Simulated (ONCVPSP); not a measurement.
protactinium: ONCV pseudisation with PBE, scalar-relativistic reference atom.

* Element: Pa (Z = 91)
* Generator: ONCVPSP 4.0.1
* Type: optimised norm-conserving Vanderbilt (ONCV)
* Functional: PBE
* Relativity: scalar-relativistic
* Frozen core: [Xe] 4f14 5d10
* Valence charge: 13
* Reference configuration: 5f2 6s2 6p6 6d1 7s2
* Partial waves: 6s+7s: rc 2.55 bohr, ncon 5, nbas 10, qcut 3.6 1/bohr, 2 projectors; 6p: rc 3.05 bohr, ncon 3, nbas 8, qcut 5.6 1/bohr, 1 projector; 6d: rc 2.85 bohr, ncon 4, nbas 9, qcut 2.9 1/bohr, 2 projectors, debl 3.1 Ha; 5f: rc 1.50 bohr, ncon 4, nbas 9, qcut 11.1 1/bohr, 2 projectors, debl 1.9 Ha
* Local potential: polynomial inside 1.15 bohr (lpopt 5, dvloc0 0 Ha)
* Core correction: Teter function fitted to the true core (icmod 2), fcfact 0.4

All-electron outer shells of the reference configuration (PBE, scalar-relativistic, ld1.x):

```
shell  level (eV)  outermost node (bohr)  outermost maximum (bohr)
   5d      -93.11                   0.43                      0.82
   6s      -45.67                   0.80                      1.39
   6p      -22.40                   0.91                      1.65
   7s       -4.16                   1.79                      3.54
   6d       -2.37                   1.10                      2.46
   5f       -2.35                   0.45                      1.11
```

Does the generator finish with these settings?

Yes, a potential is produced and its reference levels are reproduced.

Estimate the cutoffs (Ha) at which the residual kinetic energy of the hardest occupied pseudo-wave falls to 1 and 0.1 mHa per electron.

46 Ha and 52 Ha.

What does a ghost test show?

Ghosts flagged at negative energy: s at -183.4 eV, p at -111.3 eV; GHOST(+) flagged for d at 77.8 eV. A true bound ghost makes a file unfit for plane-wave use.

Which valence shell sets the plane-wave cutoff?

5f: 46 Ha for 1 mHa per electron, against 6 Ha for 6s.

Its largest configuration-test error is -14 meV (5f2 6s2 6p6 6d1 7s0). 1 of 4 tests not solved or not reliable.

Cost: the ONCVPSP run behind this took 4.5 s (wall time) on one thread (processor not recorded).
